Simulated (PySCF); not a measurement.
# C₆ coefficients of unlike pairs at UHF

Calculated with PySCF 2.14 from the dipole response of each species, C₆(A,B) = (3/π) ∫ α_A(iu) α_B(iu) du, in atomic units, from isotropic polarisabilities. For ions this is the dispersion term alone; charge-induced terms of lower order in 1/R come first.

| species | configuration | basis | relativity | α (bohr³) | C₆ (like pair) |
| --- | --- | --- | --- | --- | --- |
| F²⁺ | [He] 2s2 2p3 (4S) | aug-cc-pV5Z (7s6p5d4f3g2h) | none | 1.274 | 1.562 |
| Br⁺ | [Ar] 3d10 4s2 4p4 (3P) | def2-QZVPPD (12s8p5d4f1g) | none | 12.41 | 77.43 |
| Ca²⁺ | [Ar] (1S) | x2c-TZVPPall with one added diffuse shell each of s, p, d type (7s6p4d) | spin-free X2C | 3.214 | 10.39 |
| Rn⁺ | [Xe] 4f14 5d10 6s2 6p5 (2P) | aug-cc-pwCVTZ-DK3 (11s10p8d5f1g) | spin-free X2C | 21.58 | 219.7 |

Question: Estimate C₆ for Ca²⁺ with Br⁺.

Answer: The integral gives 27.02. The combination rule 2 C_A C_B / (C_A α_B/α_A + C_B α_A/α_B) gives 26.74 and the geometric mean 28.36.

No spin-orbit coupling is included.

The other pairs:

| pair | C₆ |
| --- | --- |
| Br⁺, F²⁺ | 10.34 |
| Rn⁺, Ca²⁺ | 45.50 |
| Rn⁺, F²⁺ | 17.46 |
| Ca²⁺, F²⁺ | 4.001 |
| Rn⁺, Br⁺ | 130.3 |
